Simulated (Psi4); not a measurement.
F4Se (SMILES F[Se](F)(F)F), singlet, at a GFN2-xTB geometry. This is a square pyramid with Se at the apex, not the seesaw shape of the molecule's ground state, so the energy and dipole moment belong to the pyramid.

Here is a job for Psi4.
```
memory 2 GB

molecule {
0 1
  Se   -0.00203224    0.00254110    0.35944284
  F     0.96817789    1.31904607   -0.34335275
  F     1.32333862   -0.96859697   -0.32517209
  F    -0.96433922   -1.32384594   -0.33559484
  F    -1.31949995    0.96379711   -0.35377550
}

set basis cc-pvdz

energy('tpss')
print_variables()
```

Problem. What does this run give for the nuclear repulsion energy, number of basis functions, total energy, dipole moment?

Solution. 
```json
{
 "nuclear_repulsion_energy": "464.1244 Eh",
 "number_of_basis_functions": "83",
 "total_energy": "-5601.636404 Ry",
 "dipole_moment": "2.54 D"
}
```
